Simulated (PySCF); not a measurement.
**Two-component Hartree-Fock for Md⁸⁹⁺ (mendelevium, charge +89)**

Start: [Ne] 3s2. Calculated with PySCF 2.14 in an uncontracted even-tempered set (16 s from 14 bohr⁻², ratio 2.6; 15 p from 19 bohr⁻², ratio 2.6; 6 d from 19 bohr⁻², ratio 2.8; 4 f from 250 bohr⁻², ratio 2.8): generalised Hartree-Fock with the X2C-1e Hamiltonian and a Gaussian nucleus; spin-orbit coupling (SO) screened by Boettger's factors.

```tsv
spinor shell	electrons	ε, screened SO (eV)	weight of nominal j (screened SO)	rms radius, screened SO (bohr)
1s1/2	2	-156038.3	1.000	0.0131
2s1/2	2	-37682.1	1.000	0.0527
2p1/2	2	-36844.1	1.000	0.0437
2p3/2	4	-30538.8	1.000	0.0540
3s1/2	2	-15252.0	1.000	0.128
```

```json
{"quantity": "E (hartree)", "screened SO": "-23815.82879"}
{"quantity": "M_J", "screened SO": "0"}
{"quantity": "⟨J²⟩", "screened SO": "0.000"}
{"quantity": "⟨L²⟩", "screened SO": "0.155"}
{"quantity": "⟨S²⟩", "screened SO": "0.155"}
```

Breit and QED terms are absent; they matter most for the inner s and p1/2 levels.

Densities and radii are taken from the X2C orbitals without a picture-change correction, which distorts them close to the nucleus.
